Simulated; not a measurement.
Ce II, configuration [Xe] 4f1 5d1 5f1 (not the ground configuration). Calculated with a radial shooting solver on a logarithmic mesh with Libxc functionals: Dirac Kohn-Sham, B86b exchange with PBE correlation, spin-unpolarised, spherical densities, finite nucleus; open shells are shared between the two j in proportion to 2j + 1; Fermi nuclear charge, rms radius 4.8771 fm.

X-ray form factor f0, the Fourier transform of the density (f0(0) = 57):

sin(theta)/lambda (1/angstrom)  f0 (electrons)
0.05                                    55.337
0.1                                     52.843
0.15                                    49.764
0.2                                     46.363
0.25                                    43.071
0.3                                     40.083
0.4                                     35.117
0.5                                     31.157
0.6                                     27.805
0.8                                     22.482
1                                       18.886
1.25                                    15.990
1.5                                     13.766
2                                        9.868

Cost: the calculation behind this took 0.24 s on one thread (processor not recorded).
